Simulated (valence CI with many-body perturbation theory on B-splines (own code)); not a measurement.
# Energy levels of Rg89+

Computed by relativistic CI+MBPT: four valence electrons over a frozen Dirac-Fock core [Ar], radial functions for each j: 7 s, 7 p, 8 d, 6 f, 4 g, 1 h, with the one-electron correlation potential Σ1 (screened to all orders), the two-electron term Σ2, the three-electron term Σ3, Breit, model QED; selected single and double excitations, second order for the rest, scaled by the run's own slope (own B-spline code, finite nucleus).

No measured spectrum was set against this ion. As an estimate, large intervals hold to a few tenths of a per cent, small ones and those within an open d or f shell to about a per cent. Excitations out of the core, of the other parity, are not computed and may begin above about 421 eV (a cautious bound); beyond it only levels of the ground parity were kept, without lifetimes. Only levels of the ground parity were solved; by the run's estimate the other parity begins above the list, which can be wrong where configurations are misplaced. The start configuration was taken from a lighter ion of the sequence.

Levels 1 to 5 of 5, with energies above the lowest level, (3d3/2^4) J=0. "Leading %" is the weight of the configuration and term that name the level; weights of strongly mixed levels are sums over their largest components and can fall short. In the jj column 3d3/2^4 stands for four electrons in 3d with j = 3/2.

| No. | Configuration | Term | J | E (eV) | Leading % | g | Leading jj |
| --- | --- | --- | --- | --- | --- | --- | --- |
| 1 | 3d4 | 3P | 0 | 0.00 | 62 |  | 3d3/2^4 (100 %) |
| 2 | 3d4 | 5D | 1 | 469.20 | 50 | 1.473 | 3d3/2^3 3d5/2 (100 %) |
| 3 | 3d4 | 1G | 4 | 484.46 | 28 | 1.024 | 3d3/2^3 3d5/2 (100 %) |
| 4 | 3d4 | 1D | 2 | 495.48 | 23 | 1.140 | 3d3/2^3 3d5/2 (100 %) |
| 5 | 3d4 | 3F | 3 | 499.95 | 33 | 1.060 | 3d3/2^3 3d5/2 (100 %) |

The ionisation energy to 3d3 2D_3/2 of the next ion comes out as 13808 eV. All 5 levels together are meant to be complete up to 421.31 eV.

Run time: the calculation behind this took 15 s on one thread of Intel Xeon at 2.3 GHz. The host was shared, so the time is rough.
